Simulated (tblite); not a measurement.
Compound: C5H12SSi2.
Bonds: C1–C2, C2–Si3, Si3–C4, C4–C5 (triple), C5–Si6, Si6–S7, S7–C8. Hydrogens: H9, H10, H11 on C1; H12, H13 on C2; H14, H15 on Si3; H16, H17 on Si6; H18, H19, H20 on C8.

Computed with GFN2-xTB (tblite), gas phase: L-BFGS steps from a force-field or distance-geometry start until the largest atomic force falls under 0.01 eV/Å.

Step 15: E = -638.7710 eV
```
atom  x, y, z in Å  |  force x, y, z in eV/Å
C1     -1.9909    1.7076    0.6192    0.011   0.015  -0.006
C2     -2.7470    0.3837    0.6444    0.002   0.015   0.026
Si3    -2.2426   -0.8342   -0.7298   -0.006  -0.005  -0.010
C4     -0.4476   -1.2694   -0.5698    0.023   0.019   0.014
C5      0.7225   -1.5753   -0.4891    0.012   0.009   0.010
Si6     2.5149   -1.9820   -0.3020    0.025   0.031   0.039
S7      3.3973   -0.5938    1.0938   -0.009   0.031  -0.014
C8      3.0732    0.9948    0.2651   -0.007  -0.009  -0.008
H9     -0.9238    1.5491    0.7616    0.004  -0.036  -0.007
H10    -2.3408    2.3675    1.4124    0.000  -0.003  -0.004
H11    -2.1330    2.2179   -0.3312   -0.002   0.001  -0.018
H12    -2.6027   -0.0843    1.6199    0.005  -0.017   0.016
H13    -3.8172    0.5863    0.5582    0.002   0.006   0.004
H14    -2.4184   -0.2287   -2.0550   -0.015   0.024  -0.020
H15    -3.0170   -2.0724   -0.5934   -0.011  -0.020  -0.009
H16     3.1887   -1.8103   -1.5885   -0.012   0.002  -0.001
H17     2.7268   -3.2647    0.3468   -0.007  -0.016  -0.021
H18     2.0012    1.1503    0.1802    0.017  -0.013   0.010
H19     3.5343    1.0028   -0.7187    0.000  -0.019   0.022
H20     3.5171    1.7658    0.8878   -0.030  -0.015  -0.023
```

Step 16: E = -638.7714 eV
```
atom  x, y, z in Å  |  force x, y, z in eV/Å
C1     -1.9913    1.7071    0.6187    0.027   0.008  -0.007
C2     -2.7475    0.3832    0.6449    0.007   0.021   0.001
Si3    -2.2420   -0.8349   -0.7299   -0.019   0.015  -0.006
C4     -0.4463   -1.2674   -0.5696   -0.011   0.023   0.012
C5      0.7234   -1.5736   -0.4887    0.034   0.001   0.013
Si6     2.5154   -1.9811   -0.3011    0.022   0.010   0.022
S7      3.3965   -0.5937    1.0938    0.008   0.032   0.013
C8      3.0727    0.9942    0.2651    0.001  -0.014  -0.004
H9     -0.9244    1.5477    0.7605    0.015  -0.037  -0.003
H10    -2.3396    2.3674    1.4119   -0.006   0.001   0.000
H11    -2.1316    2.2175   -0.3318   -0.012  -0.001  -0.018
H12    -2.6025   -0.0850    1.6196    0.008  -0.019   0.031
H13    -3.8173    0.5878    0.5605   -0.005  -0.004  -0.003
H14    -2.4180   -0.2277   -2.0548   -0.014   0.019  -0.014
H15    -3.0164   -2.0733   -0.5944   -0.008  -0.019  -0.009
H16     3.1865   -1.8084   -1.5894   -0.012  -0.001   0.008
H17     2.7260   -3.2646    0.3475   -0.007  -0.005  -0.028
H18     2.0012    1.1486    0.1804   -0.007  -0.007   0.001
H19     3.5345    1.0005   -0.7178    0.002  -0.013   0.003
H20     3.5155    1.7665    0.8864   -0.021  -0.010  -0.012
```

Step 17: E = -638.7717 eV
```
atom  x, y, z in Å  |  force x, y, z in eV/Å
C1     -1.9911    1.7069    0.6181    0.030  -0.003  -0.006
C2     -2.7479    0.3832    0.6456    0.009   0.014  -0.016
Si3    -2.2418   -0.8353   -0.7300   -0.021   0.026  -0.002
C4     -0.4451   -1.2654   -0.5692   -0.029   0.023   0.011
C5      0.7245   -1.5720   -0.4880    0.035   0.000   0.014
Si6     2.5163   -1.9801   -0.2999    0.012  -0.006   0.005
S7      3.3960   -0.5930    1.0940    0.023   0.023   0.039
C8      3.0722    0.9936    0.2650    0.003  -0.013  -0.003
H9     -0.9245    1.5457    0.7594    0.020  -0.032  -0.001
H10    -2.3387    2.3673    1.4114   -0.005   0.005  -0.001
H11    -2.1307    2.2172   -0.3327   -0.016  -0.005  -0.012
H12    -2.6022   -0.0860    1.6198    0.009  -0.013   0.031
H13    -3.8175    0.5889    0.5623   -0.005  -0.011  -0.006
H14    -2.4181   -0.2265   -2.0548   -0.013   0.013  -0.006
H15    -3.0162   -2.0744   -0.5955   -0.002  -0.012  -0.009
H16     3.1846   -1.8069   -1.5900   -0.010  -0.002   0.015
H17     2.7253   -3.2650    0.3475   -0.005   0.004  -0.030
H18     2.0012    1.1471    0.1807   -0.028  -0.003  -0.008
H19     3.5347    0.9984   -0.7169    0.005  -0.008  -0.017
H20     3.5137    1.7671    0.8848   -0.011  -0.002   0.001
```

Task: Estimate the geometry and energy of step 18. (The exact step hangs on the optimiser's Hessian estimate; all steps are aligned on step 17, rigid shifts and turns removed.)

Result: E = -638.7720 eV, largest force 0.065 eV/Å
```
atom  x, y, z in Å  |  force x, y, z in eV/Å
C1     -1.9904    1.7067    0.6174    0.023  -0.013  -0.002
C2     -2.7481    0.3834    0.6462    0.008   0.000  -0.019
Si3    -2.2419   -0.8353   -0.7302   -0.015   0.025   0.001
C4     -0.4438   -1.2630   -0.5685   -0.031   0.018   0.009
C5      0.7257   -1.5703   -0.4869    0.015   0.005   0.015
Si6     2.5175   -1.9792   -0.2985   -0.003  -0.010  -0.006
S7      3.3960   -0.5918    1.0951    0.033   0.006   0.056
C8      3.0716    0.9927    0.2648    0.000  -0.007  -0.003
H9     -0.9242    1.5432    0.7584    0.020  -0.022   0.000
H10    -2.3379    2.3671    1.4109    0.002   0.006  -0.005
H11    -2.1301    2.2168   -0.3339   -0.015  -0.011  -0.002
H12    -2.6017   -0.0872    1.6203    0.008   0.002   0.017
H13    -3.8178    0.5899    0.5640   -0.001  -0.015  -0.007
H14    -2.4186   -0.2250   -2.0548   -0.011   0.008   0.003
H15    -3.0160   -2.0756   -0.5968    0.008   0.001  -0.010
H16     3.1824   -1.8054   -1.5904   -0.004  -0.003   0.019
H17     2.7245   -3.2655    0.3468   -0.002   0.007  -0.028
H18     2.0008    1.1454    0.1808   -0.038  -0.002  -0.017
H19     3.5351    0.9961   -0.7163    0.004  -0.003  -0.030
H20     3.5116    1.7677    0.8833   -0.002   0.006   0.010
```

The energy changes by -0.0003 eV. The first-order estimate −F·Δx gives -0.0004 eV and the mean of the old and new forces, exact on a quadratic surface, -0.0003 eV. The step makes an angle of 65° with the force vector and moves no atom by more than 0.003 Å.

The cost below is that of the whole relaxation. The run took 2.0 s wall on one thread of an Arm Neoverse N1, no GPU, on a shared host.
